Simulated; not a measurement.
The mean radii <r> (bohr) of the occupied orbitals of an atom or ion are listed with their occupations. All-electron calculation, scalar-relativistic Kohn-Sham, PBE, spin-unpolarised, spherical densities, point nucleus. Program: a radial shooting solver on a logarithmic mesh with Libxc functionals.

orbital  occ.      <r>
1s          2  0.01157
2s          2  0.04853
2p          6  0.04688
3s          2   0.1245
3p          6   0.1309
3d         10   0.1193
4s          2   0.2508
4p          6   0.2676
4d          4   0.2660

Name the element and its charge.

Answer. Z = 102, nobelium, charge +62: No62+ in [Kr] 4d4. The 1s radius gives Z: for a bare nucleus <r> = (2 gamma + 1)/(2Z) with gamma = sqrt(1 - (Z/c)^2), 0.01145 bohr for Z = 102, and screening makes it slightly larger (0.01157 here). The occupations add up to 40, and the charge is Z minus that.

Timing: the calculation behind this needed 0.11 s on one thread (processor not recorded).
